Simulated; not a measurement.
Task: Db II, configuration [Rn] 5f14 6d2 7d2 (not the ground configuration). Method: scalar-relativistic Kohn-Sham, PBE, spin-unpolarised, spherical densities, finite nucleus; Fermi nuclear charge, rms radius 5.96 fm (estimated from 0.836 A^(1/3) + 0.57 fm); computed with a radial shooting solver on a logarithmic mesh with Libxc functionals. Some entries of the table are withheld. Estimate them.

orbital  occ.  eigenvalue (hartree)  <r> (bohr)  r(max) (bohr)
1s          2             -5940.368     0.01105       0.006214
2s          2             -1172.893     0.04635        0.03880
2p          6             -919.4576     0.04520        0.03476
3s          2             -308.7408      0.1202         0.1112
3p          6             -240.3737      0.1279            (1)
3d         10             -192.9458      0.1173        0.09689
4s          2             -85.10311      0.2572         0.2463
4p          6             -62.90730      0.2835         0.2703
4d         10             -44.82979      0.2927         0.2727
4f         14             -27.15315      0.2805         0.2316
5s          2             -20.85797      0.5155         0.4962
5p          6             -13.62994      0.5894         0.5605
5d         10              -7.27990      0.6746         0.6209
6s          2              -3.69680       1.109            (2)
6p          6              -1.96502       1.399          1.247
5f         14              -1.48119      0.8958         0.7215
6d          2              -0.63556       2.102          1.729
7d          2              -0.17388       5.947          5.483

Result: 
(1) 3p r(max) (bohr): 0.1176
(2) 6s r(max) (bohr): 1.021

Timing: the calculation behind this took 0.2 s of wall time on one thread (processor not recorded).
